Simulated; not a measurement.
System: C₂H₇AlO (charge 0, singlet). 
Structure (B3LYP-D3(BJ)/def2-TZVP minimum search):
SMILES: [CH3][Al]([CH3])[OH]
```xyz
11

C      1.7789    -0.7420     0.1083
Al    -0.0081     0.0485    -0.0045
C     -1.6499    -1.0012     0.0396
O     -0.2085     1.7391    -0.1494
H      1.9033    -1.2902     1.0475
H      2.5830    -0.0054     0.0479
H      1.9354    -1.4693    -0.6945
H     -2.5387    -0.3714    -0.0275
H     -1.6839    -1.7191    -0.7856
H     -1.7218    -1.5872     0.9610
H      0.5212     2.3589    -0.1823
```

Atomisation energy built up term by term with the program (kcal/mol; UHF references for open shells; valence terms freeze the core; atomic spin-orbit terms are left out). CBS(X,Y): correlation extrapolated as X^-3; Hartree-Fock from the larger set.

| term | basis | kcal/mol |
|---|---|---|
| Hartree-Fock | aug-cc-pV(Q+d)Z | 733.52 |
| CCSD correlation | CBS(aug-cc-pV(T+d)Z,aug-cc-pV(Q+d)Z) | 231.31 |
| (T) | CBS(aug-cc-pV(T+d)Z,aug-cc-pV(Q+d)Z) | 12.81 |
| core correlation | cc-pwCVTZ | 2.34 |
| scalar relativity (X2C) | cc-pVTZ-DK against cc-pVTZ | -1.12 |
| sum: De |  | 978.9 |

(T) makes 1.3 % of the CCSD(T) atomisation energy; under 5 % is typical of single-reference molecules.
